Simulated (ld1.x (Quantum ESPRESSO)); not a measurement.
titanium (Ti) PAW: all-electron and pseudo phase curves

```json
{
  "Element": "Ti (Z = 22)",
  "Generator": "ld1.x (Quantum ESPRESSO) 7.5",
  "Type": "PAW",
  "Functional": "PBE",
  "Relativity": "scalar-relativistic",
  "Frozen core": "[Ne]",
  "Valence charge": "12",
  "Reference configuration": "3s2 3p6 3d2 4s2 4p0",
  "Partial waves": "3s (bound): rcut 1.35, rcutus 1.40 bohr; 4s (bound): rcut 1.35, rcutus 1.40 bohr; 3p (bound): rcut 1.50, rcutus 2.05 bohr; 4p (bound, empty): rcut 1.50, rcutus 2.05 bohr; 3d (bound): rcut 0.95, rcutus 1.30 bohr; 3d channel at 2.12 Ry: rcut 0.95, rcutus 1.30 bohr",
  "Local potential": "all-electron potential smoothed inside 1.15 bohr (lloc = -1)",
  "Core correction": "Bessel-smoothed model core inside 0.80 bohr",
  "Augmentation charge": "BESSEL, radius 0.70 bohr"
}
```

The phase is arctan(r·u′/u) with u = r·R(r), unwrapped; energies in Ry, scanned from -7 to 5 Ry. A pole is an energy at which the radial function vanishes at the test radius. The pseudo phase is shifted by a multiple of π to meet the all-electron one at the reference energy, and phase errors are pseudo minus all-electron; the curves can meet again beyond the range given. Levels narrower than the energy grid can be missing from the lists of poles.

Task: For each channel, where are the poles, and over which energies does the pseudopotential scatter like the atom?

Result:

```json
{"channel": "s", "radius (bohr)": "2.26", "reference energy (Ry)": "-0.33", "poles, all-electron": "-4.51, 4.32", "poles, pseudo": "-4.51, 4.21", "unbroken range about the reference energy with phases within 0.05 rad": "the whole range", "phase error 1 Ry above the reference energy (rad)": "-0.002"}
{"channel": "p", "radius (bohr)": "2.26", "reference energy (Ry)": "-0.11", "poles, all-electron": "-2.68", "poles, pseudo": "-2.48, 3.36", "unbroken range about the reference energy with phases within 0.05 rad": "-1.9 to 0.6", "phase error 1 Ry above the reference energy (rad)": "-0.131"}
{"channel": "d", "radius (bohr)": "2.26", "reference energy (Ry)": "-0.31", "poles, all-electron": "0.19", "poles, pseudo": "0.19", "unbroken range about the reference energy with phases within 0.05 rad": "the whole range", "phase error 1 Ry above the reference energy (rad)": "+0.000"}
```

The ghost test of this file was not conclusive. Its overlap operator is not positive definite in a basis up to 400 Ry (lowest eigenvalue p -1.23), so the file is unfit for use: the generalised eigenproblem breaks down once the basis is large enough, and its test numbers describe a broken file.

Phases in the d channel:

```json
{"E (Ry)": "-7.00", "all-electron": "1.404", "pseudo": "1.404"}
{"E (Ry)": "-6.48", "all-electron": "1.397", "pseudo": "1.397"}
{"E (Ry)": "-5.96", "all-electron": "1.389", "pseudo": "1.389"}
{"E (Ry)": "-5.44", "all-electron": "1.381", "pseudo": "1.381"}
{"E (Ry)": "-4.92", "all-electron": "1.371", "pseudo": "1.371"}
{"E (Ry)": "-4.40", "all-electron": "1.359", "pseudo": "1.359"}
{"E (Ry)": "-3.88", "all-electron": "1.345", "pseudo": "1.345"}
{"E (Ry)": "-3.36", "all-electron": "1.326", "pseudo": "1.326"}
{"E (Ry)": "-2.84", "all-electron": "1.303", "pseudo": "1.303"}
{"E (Ry)": "-2.32", "all-electron": "1.269", "pseudo": "1.269"}
{"E (Ry)": "-1.80", "all-electron": "1.217", "pseudo": "1.217"}
{"E (Ry)": "-1.28", "all-electron": "1.114", "pseudo": "1.114"}
{"E (Ry)": "-0.76", "all-electron": "0.764", "pseudo": "0.764"}
{"E (Ry)": "-0.24", "all-electron": "-1.083", "pseudo": "-1.083"}
{"E (Ry)": "0.28", "all-electron": "-1.611", "pseudo": "-1.611"}
{"E (Ry)": "0.80", "all-electron": "-1.767", "pseudo": "-1.767"}
{"E (Ry)": "1.32", "all-electron": "-1.889", "pseudo": "-1.889"}
{"E (Ry)": "1.84", "all-electron": "-2.050", "pseudo": "-2.050"}
{"E (Ry)": "2.36", "all-electron": "-2.362", "pseudo": "-2.362"}
{"E (Ry)": "2.88", "all-electron": "-3.100", "pseudo": "-3.100"}
{"E (Ry)": "3.40", "all-electron": "-3.938", "pseudo": "-3.938"}
{"E (Ry)": "3.92", "all-electron": "-4.306", "pseudo": "-4.306"}
{"E (Ry)": "4.44", "all-electron": "-4.471", "pseudo": "-4.471"}
{"E (Ry)": "4.96", "all-electron": "-4.563", "pseudo": "-4.563"}
```

The run behind this took 1.8 s of wall time on one thread (processor not recorded).
